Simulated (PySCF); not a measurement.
Si(F)2(H)(NCO) (CHF₂NOSi), SMILES O=C=N[SiH](F)F.

The structure is a stationary point at B3LYP-D3(BJ)/def2-SVP. Other conformers were not sampled.

Two levels are set side by side: PBE/def2-TZVP (PySCF) and ωB97X/def2-TZVP (PySCF). Same geometry, gas phase. Differences are taken from unrounded values.

```json
[
 {"quantity": "orbital gap (eV)", "ωB97X": "13.90"},
 {"quantity": "highest occupied level (eV)", "ωB97X": "-11.93"},
 {"quantity": "lowest empty level (eV)", "ωB97X": "1.97"},
 {"quantity": "dipole moment (D)", "ωB97X": "1.50"},
 {"quantity": "mean polarisability (bohr³)", "ωB97X": "41.0"}
]
```

Q: What does PBE give, and how far is it from ωB97X? (An estimate is asked for; the answer gives what the named calculation found.)

A: 
```tsv
quantity	PBE	PBE minus ωB97X
orbital gap (eV)	6.89	-7.01
highest occupied level (eV)	-8.12	3.81
lowest empty level (eV)	-1.23	-3.20
dipole moment (D)	1.35	-0.15
mean polarisability (bohr³)	43.3	2.3
```

PBE's occupied levels lie high since its potential decays too fast outside the molecule; exact exchange lowers them and widens the gap. Loosely held outer electrons make PBE densities more polarisable. Differences between two approximate levels are no errors against the true value.

Rough cost on one machine, each run with all the roots and properties that it gave: ωB97X against PBE within a factor of 2.
